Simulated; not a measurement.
Q: The mean radii <r> (bohr) of the occupied orbitals of an atom or ion are listed with their occupations. All-electron calculation, scalar-relativistic Kohn-Sham, BLYP, spin-polarised, spherical densities, point nucleus. Program: a radial shooting solver on a logarithmic mesh with Libxc functionals.

orbital  occ.      <r>
1s          2  0.01431
2s          2  0.06016
2p          6  0.05562
3s          2   0.1552
3p          6   0.1588
3d         10   0.1442
4s          2   0.3376
4p          6   0.3625
4d         10   0.3774
4f         14   0.3787
5s          2   0.7136
5p          6   0.8044
5d         10   0.9602
6s          2    1.587
6p          6    1.927

Name the element and its charge. Open shells, if any, are filled with parallel spins first.

A: Z = 89, actinium, charge +3: Ac3+ in [Rn]. The 1s radius gives Z: for a bare nucleus <r> = (2 gamma + 1)/(2Z) with gamma = sqrt(1 - (Z/c)^2), 0.01416 bohr for Z = 89, and screening makes it slightly larger (0.01431 here). The occupations add up to 86, and the charge is Z minus that.

The run behind this took 0.44 s (wall time) on one thread (processor not recorded).
